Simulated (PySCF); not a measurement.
HF3SeSi (SMILES F[Si](F)(F)[SeH]), singlet, geometry from GFN2-xTB; PBE/6-31G, IEF-PCM(dichloromethane) in PySCF.

PySCF was given this input:
```python
from pyscf import gto, scf, dft, solvent

mol = gto.M(
    atom='''
F    -1.32500768   -0.47560841   -1.48705646
Si   -0.75078381    0.18689973   -0.16877108
F    -1.02187915    1.73061477   -0.39232787
F    -1.72936359   -0.25263065    0.98798829
Se    1.33236202   -0.34758477    0.33156406
H     1.89691840    0.17990477   -0.88781837
''',
    basis='6-31g',
    verbose=4,
)

mf = dft.RKS(mol)
mf.xc = 'pbe'
mf = mf.PCM()
mf.with_solvent.method = 'IEF-PCM'
mf.with_solvent.eps = 8.93
mf.kernel()
```

What the program printed (banner, timings and long lists left out):

```
PySCF version 2.14.0

[INPUT] verbose = 4
[INPUT] num. atoms = 6
[INPUT] num. electrons = 76
[INPUT] charge = 0
[INPUT] spin (= nelec alpha-beta = 2S) = 0
[INPUT] symmetry False subgroup None
[INPUT] Mole.unit = angstrom
[INPUT] Symbol           X                Y                Z      unit          X                Y                Z       unit  Magmom
[INPUT]  1 F     -1.325007680000  -0.475608410000  -1.487056460000 AA   -2.503901628145  -0.898769637440  -2.810129441165 Bohr   0.0
[INPUT]  2 Si    -0.750783810000   0.186899730000  -0.168771080000 AA   -1.418775779657   0.353189302455  -0.318931118947 Bohr   0.0
[INPUT]  3 F     -1.021879150000   1.730614770000  -0.392327870000 AA   -1.931071725903   3.270387942427  -0.741392225334 Bohr   0.0
[INPUT]  4 F     -1.729363590000  -0.252630650000   0.987988290000 AA   -3.268023554895  -0.477402739171   1.867027282377 Bohr   0.0
[INPUT]  5 Se     1.332362020000  -0.347584770000   0.331564060000 AA    2.517799316572  -0.656840020370   0.626565266149 Bohr   0.0
[INPUT]  6 H      1.896918400000   0.179904770000  -0.887818370000 AA    3.584656256648   0.339970743803  -1.677733567658 Bohr   0.0

nuclear repulsion = 463.250056390149
number of shells = 35
number of NR pGTOs = 206
number of NR cGTOs = 69
basis = 6-31g
ecp = {}

******** <class 'pyscf.solvent._attach_solvent.PCMRKS'> ********
method = PCMRKS
initial guess = minao
damping factor = 0
level_shift factor = 0
DIIS = <class 'pyscf.scf.diis.CDIIS'>
diis_start_cycle = 1
diis_space = 8
diis_damp = 0
SCF conv_tol = 1e-09
SCF conv_tol_grad = None
SCF max_cycles = 50
direct_scf = True
direct_scf_tol = 1e-13
XC library pyscf.dft.libxc version 7.1.2
    S. Lehtola, C. Steigemann, M. J. T. Oliveira, and M. A. L. Marques,  SoftwareX 7, 1–5 (2018)
XC functionals = pbe
    J. P. Perdew, K. Burke, and M. Ernzerhof,  Phys. Rev. Lett. 77, 3865 (1996)
    J. P. Perdew, K. Burke, and M. Ernzerhof,  Phys. Rev. Lett. 78, 1396 (1997)
    J. P. Perdew, K. Burke, and M. Ernzerhof,  Phys. Rev. Lett. 77, 3865 (1996)
    J. P. Perdew, K. Burke, and M. Ernzerhof,  Phys. Rev. Lett. 78, 1396 (1997)
radial grids:
    Treutler-Ahlrichs [JCP 102, 346 (1995); DOI:10.1063/1.469408] (M4) radial grids

becke partition: Becke, JCP 88, 2547 (1988); DOI:10.1063/1.454033
pruning grids: <function nwchem_prune>
grids dens level: 3
symmetrized grids: False
atomic radii adjust function: <function treutler_atomic_radii_adjust>
small_rho_cutoff = 0
******** <class 'pyscf.solvent.pcm.PCM'> (In testing) ********

WARN: PCM is an experimental feature. It is still in testing.
Features and APIs may be changed in the future.

lebedev_order = 29 (302 grids per sphere)
eps = 8.93
frozen = False
Set gradient conv threshold to 3.16228e-05
Initial guess from minao.
tot grids = 92200
PCM E_diel = -0.000648268972635265
Solvent Energy = -0.000648268972635265
init E= -2989.8478175546
  HOMO = -0.270214734005818  LUMO = -0.0375166297309728  gap/eV = 6.33204
PCM E_diel = -0.0156070672514219
Solvent Energy = -0.0156070672514219
cycle= 1 E= -2989.84034829929  delta_E= 0.00747  |g|= 1.01  |ddm|= 2.59
  HOMO = -0.222244327331769  LUMO = -0.0431015831684429  gap/eV = 4.87472
PCM E_diel = -0.00218824981362135
Solvent Energy = -0.00218824981362135
cycle= 2 E= -2989.41962889361  delta_E= 0.421  |g|=  1.9  |ddm|= 2.77
  HOMO = -0.238528000293711  LUMO = -0.0521179072543663  gap/eV = 5.07248
PCM E_diel = -0.00957709210192676
Solvent Energy = -0.00957709210192676
cycle= 3 E= -2990.03155434998  delta_E= -0.612  |g|= 0.127  |ddm|= 1.81
  HOMO = -0.256106702683779  LUMO = -0.0530918188164895  gap/eV = 5.52432
PCM E_diel = -0.00871135033852365
Solvent Energy = -0.00871135033852365
cycle= 4 E= -2990.03610626975  delta_E= -0.00455  |g|= 0.0421  |ddm|= 0.284
  HOMO = -0.25218847452901  LUMO = -0.051866045882921  gap/eV = 5.45105
PCM E_diel = -0.00875818391841818
Solvent Energy = -0.00875818391841818
cycle= 5 E= -2990.03648722149  delta_E= -0.000381  |g|= 0.00663  |ddm|= 0.0521
  HOMO = -0.251700073252256  LUMO = -0.0519303792832764  gap/eV = 5.43601
PCM E_diel = -0.00877335173679116
Solvent Energy = -0.00877335173679116
cycle= 6 E= -2990.03649724498  delta_E= -1e-05  |g|= 0.00297  |ddm|= 0.00988
  HOMO = -0.251646909345251  LUMO = -0.0519587277087652  gap/eV = 5.43379
PCM E_diel = -0.00877562610015425
Solvent Energy = -0.00877562610015425
cycle= 7 E= -2990.03649858598  delta_E= -1.34e-06  |g|= 0.000797  |ddm|= 0.00269
  HOMO = -0.251673350037318  LUMO = -0.0519545244196227  gap/eV = 5.43463
PCM E_diel = -0.00877840858591181
Solvent Energy = -0.00877840858591181
cycle= 8 E= -2990.03649871548  delta_E= -1.3e-07  |g|= 4.79e-05  |ddm|= 0.000896
  HOMO = -0.251670502568511  LUMO = -0.051954915373158  gap/eV = 5.43454
PCM E_diel = -0.00877935428518613
Solvent Energy = -0.00877935428518613
cycle= 9 E= -2990.03649871605  delta_E= -5.63e-10  |g|= 7.54e-06  |ddm|= 8.87e-05
  HOMO = -0.25167039845297  LUMO = -0.0519538446893777  gap/eV = 5.43456
PCM E_diel = -0.0087790549600857
Solvent Energy = -0.0087790549600857
Extra cycle  E= -2990.03649871605  delta_E= -7.28e-12  |g|= 6.2e-06  |ddm|= 3.13e-05
converged SCF energy = -2990.03649871605
```
